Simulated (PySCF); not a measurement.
Order these species by their calculated properties.

All species are isolated and taken at one optimised geometry, non-relativistic unless stated; the electronic structure was computed with PySCF and density fitting.

The conformers computed, where there is a choice (atom-mapped SMILES and torsion angles):
- `[CH2:1]=[CH:2][P@@:3](=[O:4])([C:5]#[C:6][CH3:7])[CH2:8][CH3:9]`: C1–C2–P3–O4 4°, C2–P3–C8–C9 72°
- `[CH3:1][P:2]([c:3]1[cH:4][cH:5][s:6][cH:7]1)[CH:8]1[CH2:9][CH2:10]1`: C1–P2–C3–C4 52°, C1–P2–C8–C9 -92°
- `[CH3:1][O:2][Si:3][Cl:4]`: C1–O2–Si3–Cl4 87°
- `[CH2:1]=[CH:2][P:3]([C:4]#[C:5][CH3:6])[CH2:7][O:8][CH3:9]`: C1–C2–P3–C4 -29°, C2–P3–C7–O8 -71°, P3–C7–O8–C9 -176°
- `[CH3:1][NH:2][c:3]1[c:4]([F:5])[cH:6][s:7][c:8]1[CH3:9]`: C1–N2–C3–C4 32°
- `[CH3:1][SiH2:2][O:3][Si@@H:4]([CH3:5])[CH2:6][C:7]#[N:8]`: C1–Si2–O3–Si4 49°, Si2–O3–Si4–C5 56°, O3–Si4–C6–C7 -174°
- `[CH3:1][O:2][c:3]1[cH:4][p:5]([CH3:6])[cH:7][c:8]1[CH3:9]`: C1–O2–C3–C4 1°
- `[CH3:1][c:2]1[cH:3][p:4][c:5]([CH:6]([CH3:7])[CH3:8])[o:9]1`: P4–C5–C6–C7 -68°
- `[O:1]=[CH:2][Si@@:3]1([CH2:4][SiH3:5])[CH2:6][CH2:7][NH:8]1`: O1–C2–Si3–C4 4°, C2–Si3–C4–Si5 -58°

The conformers of `C/N=C/[Si@H]1CC[SiH2]O1` and `C#C[P+]1(C)N(C)CCN1C` aren't listed.

Question: Rank by smallest rotational constant, highest first (GFN2-xTB).
A. `s1ccc(P(C2CC2)C)c1`
B. `C=C[P@@](=O)(C#CC)CC`
C. `C=CP(C#CC)COC`
D. `Cl[Si]OC` [triplet]
E. `CNc1c(F)csc1C`

Answer: D (2.025 GHz), E (0.795 GHz), B (0.708 GHz), C (0.593 GHz), A (0.498 GHz).

Question: Rank by dipole moment, highest first (PBE0/pcSseg-1 at GFN2-xTB geometries).
A. `C=CP(C#CC)COC`
B. `CP(c1ccsc1)C1CC1`
C. `C[SiH2]O[Si@@H](C)CC#N`
D. `C=C[P@@](=O)(C#CC)CC`
E. `CNC1=C(C)SC=C1F`
F. `COC1=CP(C)C=C1C`

Answer: C (4.68 D), D (4.20 D), A (2.68 D), E (2.15 D), F (1.64 D), B (1.24 D).

Question: Rank by HOMO energy, highest first (PBE0/pcSseg-1 at GFN2-xTB geometries).
A. `p1(C)cc(OC)c(C)c1`
B. `C=CP(C#CC)COC`
C. `CP(c1ccsc1)C1CC1`
D. `[SiH2]1CC[Si@H](/C=N/C)O1`

Answer: A (-6.18 eV), C (-6.30 eV), B (-6.45 eV), D (-6.94 eV).

Give the two extremes of that set in hartree.

`C/N=C/[Si@H]1CC[SiH2]O1`: -0.255 Eh; `COc1cp(C)cc1C`: -0.227 Eh.

Question: Rank by HOMO–LUMO gap, highest first (PBE0/pcSseg-1 at GFN2-xTB geometries).
A. `O=C[Si@@]1(C[SiH3])CCN1`
B. `C=C[P@@](=O)(C#CC)CC`
C. `CNc1c(F)csc1C`
D. `C=CP(C#CC)COC`
E. `c1(C(C)C)oc(C)cp1`
F. `C#C[P+]1(C)N(C)CCN1C`

Answer: B (6.92 eV), D (6.44 eV), F (6.01 eV), E (5.69 eV), C (5.54 eV), A (4.87 eV).

Timing: 11 timed runs behind this (inputs of 7 to 24 atoms) took 17 s to 2.4 min of wall time each (median 82 s), on one thread of various Arm Neoverse and Intel Xeon processors (where recorded). Some hosts were shared with other jobs.
